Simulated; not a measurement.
Ionisation ladder of barium, from Ba XLV to Ba LVI. Each ion is in the ground configuration listed by NIST, and IE = E(next ion) - E(this ion), with E = 0 for the bare nucleus. All-electron calculation, scalar-relativistic Kohn-Sham, PBE, spin-polarised, spherical densities, finite nucleus; open shells are filled with parallel spins first (spin-orbit coupling, left out, can overturn this in heavy ions); Fermi nuclear charge, rms radius 4.8378 fm. Program: a radial shooting solver on a logarithmic mesh with Libxc functionals.

| species | configuration | E (hartree) | IE, Delta-SCF (eV) | -e(HOMO) (eV) | HOMO | <r> HOMO (bohr) | IE, NIST (eV) | kind | error (eV) |
|---|---|---|---|---|---|---|---|---|---|
| Ba XLV | [Ne] 3s2 | -6283.6081 | 3557.5 | 3518.9 | 3s | 0.259 | 3546 | theory | +11.5 |
| Ba XLVI | [Ne] 3s1 | -6152.8742 | 3651.1 | 3612.1 | 3s up | 0.258 | 3640 | theory | +11.1 |
| Ba XLVII | [Ne] | -6018.6995 | 8457.8 | 8341.9 | 2p | 0.0940 | 8326 | theory | +131.8 |
| Ba XLVIII | [He] 2s2 2p5 | -5707.8804 | 8694.5 | 8579.2 | 2p down | 0.0933 | 8565 | theory | +129.5 |
| Ba XLIX | [He] 2s2 2p4 | -5388.3633 | 8927.7 | 8814.6 | 2p down | 0.0926 | 8831 | theory | +96.7 |
| Ba L | [He] 2s2 2p3 | -5060.2769 | 9244.8 | 9123.7 | 2p up | 0.0917 | 9077 | theory | +167.8 |
| Ba LI | [He] 2s2 2p2 | -4720.5358 | 9490.7 | 9370.3 | 2p up | 0.0910 | 9739 | theory | -248.3 |
| Ba LII | [He] 2s2 2p1 | -4371.7587 | 9732.8 | 9614.7 | 2p up | 0.0904 | 10023 | theory | -290.2 |
| Ba LIII | [He] 2s2 | -4014.0859 | 10398.3 | 10307.2 | 2s | 0.104 | 10376 | theory | +22.3 |
| Ba LIV | [He] 2s1 | -3631.9556 | 10635.7 | 10543.3 | 2s up | 0.103 | 10616.4 | theory | +19.3 |
| Ba LV | [He] | -3241.1018 | 43591 | 43223 | 1s | 0.0254 | 43485.4 | theory | +105.5 |
| Ba LVI | 1s1 | -1639.1666 | 44604 | 44232 | 1s up | 0.0252 | 44561.6 | theory | +42.4 |

Reference values: NIST Atomic Spectra Database (exp. = measured, semi-emp. = semi-empirical, theory = theoretical value adopted there). The ionisation energy per charge of the ion left behind rises most, in proportion, at Ba LV ([He]), from 196.96 to 792.56 eV. Open shells are spherical and high-spin; term and fine-structure splittings are not resolved. Spin-orbit splitting is averaged out at the scalar-relativistic level.

Run times: 12 timed runs behind this needed 0.05 to 0.12 s of wall time each (median 0.08 s), on one thread (processor not recorded).
